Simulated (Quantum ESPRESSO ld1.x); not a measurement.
The numbers below are computed, except where a source is named.
Fr XXXIII, configuration [Kr] 4d10 4f9.

Code: ld1.x of Quantum ESPRESSO 7.5. Model: non-relativistic Kohn-Sham, LDA (Slater exchange, VWN5 correlation), spin-unpolarised, spherical densities, point nucleus; relativity is left out, which matters for an element this heavy.

Energy parts (hartree):
| part | energy |
|---|---|
| total | -21961.4941 |
| kinetic | 21956.3816 |
| electron-nucleus | -49969.9627 |
| Hartree | 6398.3023 |
| exchange-correlation | -346.2154 |

Orbitals (lengths in bohr, moments of r in powers of bohr):
| orbital | occ. | eigenvalue (hartree) | <r^2> |
|---|---|---|---|
| 1s | 2 | -3322.3976 | 0.0004043 |
| 2s | 2 | -600.6074 | 0.006234 |
| 2p | 6 | -581.3395 | 0.004583 |
| 3s | 2 | -176.1289 | 0.03770 |
| 3p | 6 | -166.8516 | 0.03447 |
| 3d | 10 | -149.5091 | 0.02621 |
| 4s | 2 | -68.2284 | 0.1629 |
| 4p | 6 | -64.0126 | 0.1626 |
| 4d | 10 | -56.2245 | 0.1590 |
| 4f | 9 | -45.7345 | 0.1420 |

The highest occupied level is 4f at -1244.5 eV. Virial ratio -V/T = 2.00023. For comparison, the ionisation energy in NIST's Atomic Spectra Database is 1250 eV (theoretical). In exact Kohn-Sham theory the highest level is minus the ionisation energy, but local and semilocal functionals leave it too shallow, through self-interaction and a potential that decays too fast; potentials with the right tail come closer. Summed over all electrons, <r^2> = 4.755 bohr^2, which gives a Langevin (diamagnetic) susceptibility term of -3.77 x 10^-6 cm^3/mol.

Beside tabulated values, note that spin-unpolarised runs miss the spin-polarisation part of the exchange energy of open shells.

Timing: the calculation behind this took 1.5 s of wall time on one thread (processor not recorded).
